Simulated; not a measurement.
The numbers below are computed, except where a source is named.
Br2+, configuration [Ar] 3d10 4s2 4p3. Level of theory: scalar-relativistic Kohn-Sham, XLYP, spin-unpolarised, spherical densities, finite nucleus; Fermi nuclear charge, rms radius 4.1629 fm (a radial shooting solver on a logarithmic mesh with Libxc functionals).

Normalised radial functions P(r) = r R(r), r in bohr:

| r | 2p | 3s | 3p |
|---|---|---|---|
| 0.003186 | 0.0138 | 0.1607 | 0.0056 |
| 0.004148 | 0.0223 | 0.2002 | 0.0090 |
| 0.005402 | 0.0362 | 0.2465 | 0.0146 |
| 0.007034 | 0.0584 | 0.2990 | 0.0236 |
| 0.009159 | 0.0938 | 0.3553 | 0.0379 |
| 0.01202 | 0.1513 | 0.4121 | 0.0611 |
| 0.01565 | 0.2378 | 0.4569 | 0.0958 |
| 0.02038 | 0.3675 | 0.4776 | 0.1478 |
| 0.02654 | 0.5553 | 0.4550 | 0.2225 |
| 0.03456 | 0.8147 | 0.3666 | 0.3243 |
| 0.04537 | 1.1618 | 0.1862 | 0.4571 |
| 0.05907 | 1.5593 | -0.0790 | 0.6007 |
| 0.07692 | 1.9646 | -0.4006 | 0.7273 |
| 0.1002 | 2.2839 | -0.6935 | 0.7803 |
| 0.1315 | 2.3960 | -0.8218 | 0.6786 |
| 0.1712 | 2.1999 | -0.6349 | 0.3626 |
| 0.2229 | 1.7143 | -0.0955 | -0.1648 |
| 0.2903 | 1.0873 | 0.6520 | -0.7853 |
| 0.3779 | 0.5331 | 1.2899 | -1.2804 |
| 0.4961 | 0.1822 | 1.5108 | -1.4427 |
| 0.646 | 0.0425 | 1.2503 | -1.2243 |
| 0.8411 | 0.0059 | 0.7586 | -0.7982 |
| 1.095 | 0.0004 | 0.3301 | -0.3912 |
| 1.426 | 0.0000 | 0.0976 | -0.1375 |
| 1.872 | 0.0000 | 0.0169 | -0.0305 |
| 2.438 | 0.0000 | 0.0017 | -0.0042 |
| 3.174 | 0.0000 | 0.0001 | -0.0003 |
| 4.133 | 0.0000 | 0.0000 | 0.0000 |
| 5.382 | 0.0000 | 0.0000 | 0.0000 |

2p: eigenvalue -1553.6 eV, 0 radial nodes, <r> = 0.165 bohr, 90 % of the charge inside 0.270 bohr. 3s: eigenvalue -261.91 eV, 2 radial nodes at r = 0.0550, 0.231 bohr, <r> = 0.551 bohr, 90 % of the charge inside 0.821 bohr. 3p: eigenvalue -197.41 eV, 1 radial node at r = 0.207 bohr, <r> = 0.564 bohr, 90 % of the charge inside 0.861 bohr.

Cost: the calculation behind this took 0.14 s of wall time on one thread (processor not recorded).
